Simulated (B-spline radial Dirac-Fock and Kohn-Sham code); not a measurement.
## Lr⁵⁺: non-radiative channels of the 2p1/2 vacancy

System: Lr⁵⁺ in the configuration 1s2 2s2 2p6 3s2 3p6 3d10 4s2 4p6 4d10 4f14 5s2 5p6 5d10 5f12 6s2 6p6.

Method: a relativistic independent-particle model: LDA orbitals of the hole state, radiative multipoles to third order, Auger rates from the Coulomb interaction with a continuum orbital, Dirac-Fock energies. Computed with an atomic code on a B-spline grid. Kinetic energies are configuration averages from the vacuum level; the two-hole energies are estimated from single-hole states.

```
transition  kinetic energy (eV)  width (meV)  share (%)
   L2-L3M3                659.5          201        3.5
   L2-L3M4               1325.6         1250       21.6
   L2-L3M5               1640.1          263        4.6
   L2-L3N2               4624.5          280        4.9
   L2-L3N4               5410.6          264        4.6
   L2-M1M2              13507.4          178        3.1
   L2-M2M2              13933.5          175        3.0
   L2-M2M3              15567.6          378        6.6
   L2-M2M4              16259.3          157        2.7
   L2-M2M5              16547.4          208        3.6
   L2-M3M4              17869.7          171        3.0
   L2-M4M4              18548.5          111        1.9
   L2-M4M5              18848.3          442        7.7
   L2-M2N3              19964.0          102        1.8
   L2-M4N5              22675.8          109        1.9
   L2-M5N4              22895.2         79.6        1.4
```

Coster-Kronig rates are the weakest part of this model and often come out 1.5 to 2.5 times too large. The listed channels hold 76 % of the non-radiative rate. Summed by principal shells, of 5.76 eV in all: LMM 33.0 %, LLM 29.7 %, LMN 15.3 %, LLN 12.2 %, LMO 3.6 %, LLO 2.8 %.
